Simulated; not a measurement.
`[OH][Sc]([F])[F]` + `C[O][Al]([CH3])[F]` → `C[O][Sc]([F])[F]` + `[CH3][Al]([OH])[F]`  (redistribution)

Isolated molecules relaxed with PBE0-D4/def2-TZVP; ΔE leaves out vibrations. CCSD(T)/CBS is the MP2 limit (def2-TZVPP, def2-QZVPP) plus CCSD(T) − MP2 in def2-TZVPP, frozen cores. DFT in def2-TZVPP. For Sc outer-core shells are correlated without core-valence functions, which leaves a few kJ/mol of doubt a bond. Scalar relativity is left out up to krypton. Each species was taken in one conformer, which may not be the lowest.

`[OH][Sc]([F])[F]`:

Cartesian coordinates in Å:
```
O -0.681 1.096 0.139
Sc 0.291 -0.468 -0.060
F 2.114 -0.489 0.235
F -0.544 -2.039 -0.556
H -1.180 1.901 0.242
```

`C[O][Al]([CH3])[F]`:

```xyz
11

C    -2.099   -0.707    0.453
O    -0.818   -0.519   -0.076
Al    0.489    0.486    0.232
C     2.112    0.376   -0.807
F     0.350    1.585    1.460
H    -2.853   -0.543   -0.323
H    -2.207   -1.734    0.816
H    -2.312   -0.027    1.286
H     2.316    1.323   -1.313
H     2.973    0.169   -0.165
H     2.050   -0.409   -1.562
```

`C[O][Sc]([F])[F]`:

```xyz
8

C    -1.302   -0.332    0.605
O    -0.075   -0.009    0.039
Sc    1.556    0.401   -0.723
F     2.852    1.278    0.267
F     1.910   -0.079   -2.476
H    -1.761   -1.182    0.087
H    -1.188   -0.593    1.663
H    -1.992    0.517    0.539
```

`[CH3][Al]([OH])[F]`:

Z-matrix (Å, degrees):
```
C
Al 1 1.930
H 1 1.094 2 110.7
H 1 1.093 2 110.7 3 -118.2
H 1 1.091 2 111.9 3 120.8
O 2 1.689 1 120.6 3 61.4
F 2 1.654 1 121.2 3 -118.5
H 6 0.956 2 123.8 1 -179.9
```

| level | ΔE (eV) |
| --- | --- |
| B97M-V | -0.13 |
| r2SCAN0-D4 | -0.11 |
| ωB97X-V | -0.09 |
| PBE-QIDH | -0.12 |
| PBE | -0.14 |
| HF/def2-SVP | -0.12 |
| CCSD(T)/def2-TZVPP | -0.12 |
| SCS-MP2/def2-QZVPP | -0.12 |

Q: What does CCSD(T)/CBS give? (Estimate.)

A: the program gave: -0.13 eV. The listed levels differ from it by 0.00, 0.02, 0.04, 0.01, -0.01, 0.01, 0.01, 0.01 eV.

Largest T1 diagnostic among the species: 0.017.

Leaving LDA and LC-ωPBE aside and taking each functional with its dispersion term where it has one, the values, not all of them listed here, spread over 0.05 eV, from PBE-D4 to BHLYP-D4. In def2-TZVPP, CCSD(T) changes the Hartree–Fock value by −0.04 eV (the triples alone add −0.01 eV) and MP2 changes it by −0.05 eV. At CCSD(T), def2-SVP lies −0.03 eV from the extrapolated value and def2-TZVPP +0.01 eV.

CCSD(T)/CBS has its own doubt, a few kJ/mol and more with outer-core shells, so smaller differences from it don't rank the levels.

Wall-clock times of runs on species here (5 to 11 atoms): PBE-D4/def2-TZVPP single point (4 runs), 1.6 to 2.4 s each; BHLYP-D4/def2-TZVPP single point (4 runs), 1.8 to 3 s each; CCSD(T)/def2-SVP single point (4 runs), 1.8 to 6.5 s each; wB97X-V/def2-TZVPP single point (4 runs), 4.5 to 9.1 s each; PBE0-D4/def2-TZVP relaxation (4 runs), 15 to 46 s each; PBE0-D4/def2-TZVP vibrational analysis (4 runs), 55 s to 1.8 min each. They ran on 2 to 4 threads of Arm Neoverse V1 or Arm Neoverse V2 (where recorded). Some hosts were shared, so the times are rough. The program was a development build.
